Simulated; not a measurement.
Reactions of `C#C[NH][SnH3]`.

Program: an electronic-structure code. Geometries: PBE0-D4/def2-TZVP. ΔE: electronic, gas phase. CCSD(T)/CBS is the MP2 limit (def2-TZVPP, def2-QZVPP) plus CCSD(T) − MP2 in def2-TZVPP, frozen cores. This one scheme is used for every species. Elements past krypton have def2 core potentials. For Br, Sn outer-core shells are correlated without core-valence functions, which leaves a few kJ/mol of doubt a bond. Scalar relativity is left out up to krypton. Each species was taken in one conformer, which may not be the lowest.

Task: Order these by ΔE at CCSD(T)/CBS, lowest first. (An estimate is asked.)
A. `C#C[NH][SnH3]` + HBr → `[Br][SnH3]` + `C#CN`
B. `C#C[NH][SnH3]` + `F[SiH](F)F` → `F[Si](F)(F)[SnH3]` + `C#CN`
C. `C#C[NH][SnH3]` + `CB(F)[SiH3]` → `C[B](F)[SnH3]` + `C#CN[SiH3]`
D. `C#C[NH][SnH3]` + `CC(F)[SiH3]` → `F[CH]([SiH3])[SnH3]` + `C#CNC`
E. `C#C[NH][SnH3]` + `O=CO` → `O=C[O][SnH3]` + `C#CN`
F. `C#C[NH][SnH3]` + `C[C]1=[CH][AlH]1` → `[SnH3][C]1=[CH][AlH]1` + `C#CNC`
G. `C#C[NH][SnH3]` + `O=CO[SiH3]` → `O=C[O][SnH3]` + `C#CN[SiH3]`

Result: A (-23.6 kcal/mol), C (-13.6 kcal/mol), E (-9.9 kcal/mol), G (-2.9 kcal/mol), B (-0.5 kcal/mol), F (+12.6 kcal/mol), D (+17.9 kcal/mol).

Largest T1 diagnostic: 0.017, for `O=C[O][SnH3]`.

Wall-clock times of runs on species here (2 to 11 atoms): PBE0-D4/def2-TZVPP single point (17 runs), 0.5 to 4.3 s each on 2 to 4 threads; CCSD(T)/def2-QZVPP single point (3 runs), 6.5 s to 8 min each on 2 threads. They ran on various AMD EPYC and Arm Neoverse processors (where recorded). Some hosts were shared with other jobs. The program was a development build.
